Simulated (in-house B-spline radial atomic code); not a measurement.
Ionisation energies along the 9-electron series, configuration [He] 2s2 2p5, as differences of self-consistent energies. Dirac energy differences include first-order Breit, QED and recoil terms. NIST's values go from ground level to ground level; the uncertainty of those that are theory runs from under 0.1 % in few-electron ions to several per cent in heavy many-electron ones. Computed with a radial B-spline atomic code at the basis-set limit: Dirac-Hartree-Fock, average of the configuration, finite nuclei.

```tsv
ion	configuration after	ionisation energy (eV)	IE/(q+1)² (eV)	Breit and QED recoil part (eV)	tabulated value (eV)	tabulated kind	computed minus tabulated (eV)
Ra79+	[He] 2s2 2p4	24386.1	3.8103	-54.67	23300	tabulated theory	1086
Ac80+	[He] 2s2 2p4	25029.6	3.8149	-56.953	23890	tabulated theory	1140
Th81+	[He] 2s2 2p4	25683.7	3.8197	-59.314	24480	tabulated theory	1204
Pa82+	[He] 2s2 2p4	26348.6	3.8247	-61.756	25080	tabulated theory	1269
U83+	[He] 2s2 2p4	?	?	?	?	tabulated theory	?
Np84+	[He] 2s2 2p4	27711.4	3.8355	-66.894	26300	tabulated theory	1411
Pu85+	[He] 2s2 2p4	28409.7	3.8412	-69.597	26920	tabulated theory	1490
Am86+	[He] 2s2 2p4	29119.5	3.8472	-72.394	27550	tabulated theory	1570
Cm87+	[He] 2s2 2p4	29841.1	3.8534	-75.287	28180	tabulated theory	1661
Bk88+	[He] 2s2 2p4	?	?	?	?	tabulated theory	?
Cf89+	[He] 2s2 2p4	31320.3	3.8667	-81.381	29500	tabulated theory	1820
Es90+	[He] 2s2 2p4	?	?	?	?	tabulated theory	?
Fm91+	[He] 2s2 2p4	32849.2	3.881	-87.912	30800	tabulated theory	2049
Md92+	[He] 2s2 2p4	33633.0	3.8887	-91.353	31500	tabulated theory	2133
No93+	[He] 2s2 2p4	34430.0	3.8966	-94.918	32200	tabulated theory	2230
```

Fill in the row of U83+.

ionisation energy (eV): 27024.4; IE/(q+1)² (eV): 3.83; Breit and QED recoil part (eV): -64.281; tabulated value (eV): 25680; computed minus tabulated (eV): 1344.

Fill in the row of Bk88+.

ionisation energy (eV): 30574.6; IE/(q+1)² (eV): 3.8599; Breit and QED recoil part (eV): -78.281; tabulated value (eV): 28800; computed minus tabulated (eV): 1775.

Fill in the row of Es90+.

ionisation energy (eV): 32078.4; IE/(q+1)² (eV): 3.8737; Breit and QED recoil part (eV): -84.59; tabulated value (eV): 30100; computed minus tabulated (eV): 1978.

Where a p, d or f electron is removed, the computed value is a mean over both j, so part of the spin-orbit splitting enters the gap to the tabulated one, beside averaging over terms, missing correlation and the tabulated value's own uncertainty.

Timing: 30 timed runs behind this took 0.22 to 0.7 s of wall time each (median 0.38 s), on one thread (processor not recorded).
